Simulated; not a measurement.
The same hydrogenolysis along the group B, Al, Ga.

Isolated molecules relaxed with PBE0-D4/def2-TZVP; ΔE leaves out vibrations. CCSD(T)/CBS is the MP2 limit (def2-TZVPP, def2-QZVPP) plus CCSD(T) − MP2 in def2-TZVPP, frozen cores. This one scheme is used for every species. Functionals use def2-TZVPP. For Ga outer-core shells are correlated without core-valence functions, which leaves a few kJ/mol of doubt a bond. Scalar relativity is left out up to krypton. Each species was taken in one conformer, which may not be the lowest.

| reaction | RPA@PBE/def2-TZVPP (kcal/mol) |
| --- | --- |
| `CBCC` + H₂ → `CBC` + CH₄ | -17.8 |
| `C[CH2][AlH][CH3]` + H₂ → `[CH3][AlH][CH3]` + CH₄ | -19.7 |
| `C[CH2][GaH][CH3]` + H₂ → `[CH3][GaH][CH3]` + CH₄ | -18.8 |

Give the CCSD(T)/CBS values in the same order. (Estimate.)

Computed: -18.3, -20.4, -19.2 kcal/mol.

Largest T1 diagnostic: 0.011, for `[CH3][GaH][CH3]`.

Wall-clock times of runs on species here: PBE0-D4/def2-TZVP vibrational analysis (8 runs), 0.15 s to 2.7 min each. They ran on 2 to 4 threads of Intel Xeon at 2.8 GHz (where recorded). Some shared hosts; development build.
